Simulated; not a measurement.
RuCp(CO)2 (C₇H₅O₂Ru), relaxed as a doublet with UKS PBE-D4/def2-SVP, starting from the GFN2-xTB geometry. Force threshold 0.03 eV/Å.

In the def2 sets Ru takes a core potential; there is no spin–orbit coupling. The relaxation made no stability test and no search for a lower SCF solution.

Start:

```xyz
15

Ru    0.079   -0.795   -0.376
C     1.158    1.011    0.358
C     0.663    0.319    1.489
C    -0.749    0.275    1.384
C    -1.133    1.027    0.232
C     0.046    1.490   -0.403
H     2.181    1.337    0.224
H     1.252   -0.020    2.334
H    -1.427   -0.043    2.165
H    -2.144    1.325   -0.013
H     0.095    2.210   -1.211
C     1.216   -1.430   -1.695
O     1.936   -1.801   -2.509
C    -1.186   -2.067   -0.845
O    -1.987   -2.836   -1.133
```

(1) Estimate the energy that the relaxation releases and the steps that it takes.

(2) Does the start keep its bonding?

(3) Predict the relaxed structure.

## Answers

(1) 0.33 eV, in 11 steps; 42 s on 4 threads of Arm Neoverse V2 on a shared host. No frequencies were taken in this run, so the end may be a saddle point.

(2) By distances, no bond broke or formed. The bond that changes most is Ru1–C3, from 2.25 to 2.31 Å (atoms count from 1).

(3) 
```xyz
15

Ru    0.158   -0.832   -0.280
C     1.208    1.043    0.469
C     0.633    0.403    1.615
C    -0.786    0.342    1.426
C    -1.098    0.988    0.170
C     0.131    1.420   -0.420
H     2.273    1.250    0.312
H     1.187   -0.003    2.471
H    -1.513   -0.081    2.129
H    -2.101    1.135   -0.248
H     0.237    1.957   -1.370
C     1.139   -1.272   -1.805
O     1.741   -1.475   -2.785
C    -1.165   -2.077   -0.705
O    -2.043   -2.797   -0.980
```
Bond lengths: 7 × C–Ru 1.87 to 2.31 Å; 5 × C–C 1.43 to 1.45 Å; 2 × C–O 1.17 Å; 5 × C–H 1.10 Å.
